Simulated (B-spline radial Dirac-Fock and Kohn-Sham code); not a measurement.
# Ionisation of each subshell: No⁹⁺

System: No⁹⁺, 1s2 2s2 2p6 3s2 3p6 3d10 4s2 4p6 4d10 4f14 5s2 5p6 5d10 5f7 6s2 6p6; nuclear rms radius 5.8989 fm (A = 259).

Calculated with a radial finite-basis atomic code, using Dirac-Fock energy differences between relaxed states, corrected for Breit and QED terms. The model has no electron correlation. Energies are counted from the vacuum level.

All terms are in eV, carry their sign (relaxation lowers the binding energy) and add up to the binding energy; ⟨r⟩ is the mean radius of the orbital in the initial state.

```
subshell  −ε (Koopmans)  relaxation    Breit      QED  binding energy  ⟨r⟩ (bohr)
      1s       150553.5     -112.21  -693.62  -372.07        149375.6       0.012
      2s        29632.9      -65.45   -91.27   -66.08         29410.1       0.048
   2p1/2        28667.3      -72.25  -151.51    -8.95         28434.5       0.038
   2p3/2        22176.1      -63.60   -73.33    -9.40         22029.7       0.050
      3s         7936.8      -36.15   -18.91   -15.41          7866.4       0.125
   3p1/2         7493.0      -38.09   -31.65    -2.55          7420.7       0.117
   3p3/2         5944.4      -33.37   -14.32    -2.64          5894.1       0.138
   3d3/2         5262.2      -37.53   -13.39     0.99          5212.3       0.118
   3d5/2         4971.5      -36.07    -8.90     0.30          4926.8       0.124
      4s         2309.0      -16.14    -4.63    -4.24               ?       0.270
   4p1/2         2100.7      -16.46    -7.88    -0.59          2075.8       0.267
   4p3/2         1671.5      -14.05    -3.02    -0.65          1653.8       0.305
   4d3/2         1345.5      -14.57    -2.45     0.31          1328.8       0.298
   4d5/2         1269.8      -13.91    -1.32     0.14          1254.7       0.309
   4f5/2          840.5      -15.23    -0.27     0.32           825.3       0.291
   4f7/2          819.5      -14.87     0.24     0.24           805.1       0.296
      5s          677.9       -5.69    -1.14    -1.14           669.9       0.547
   5p1/2          588.0       -5.47    -1.90    -0.12           580.5       0.562
   5p3/2          474.0       -4.32    -0.60    -0.14           468.9       0.637
   5d3/2          338.5       -3.82    -0.37     0.10           334.4       0.687
   5d5/2          320.9       -3.53    -0.12     0.06           317.3       0.711
      5f          167.8       -2.35     0.16     0.07           165.7       0.869
      6s          218.9       -0.90    -0.27    -0.29           217.5       1.114
   6p1/2          184.5       -0.84    -0.43    -0.02           183.2       1.182
   6p3/2          157.3       -0.54    -0.12    -0.02           156.6       1.340
```

Question: Which binding energy belongs in the row of 4s?

Answer: 2284.0 eV, the sum of the terms in that row (to rounding).

For the deepest level, K (1s), the Breit terms make up -0.464 % of the binding energy, QED -0.249 % and orbital relaxation -0.075 %.

Spin-orbit splittings: 2p 6404.8 eV, 3p 1526.6 eV, 3d 285.4 eV, 4p 422.0 eV, 4d 74.07 eV, 4f 20.20 eV, 5p 111.6 eV, 5d 17.13 eV.

Going to the tabulated ground configuration of the next ion removes an electron from O6,7 (5f), computed at 165.7 eV. NIST lists 170 ± 2.2 eV as the ionisation energy of this species (theoretical), +4.28 eV from the computed value. Where a p, d or f shell is open in either ion the computed value averages over both j values and all terms, while the table refers to the lowest levels; that difference holds spin-orbit splitting (largest in heavy or highly charged ions), term energies where several electrons share open shells, and correlation, and it can reach 10 % or more.
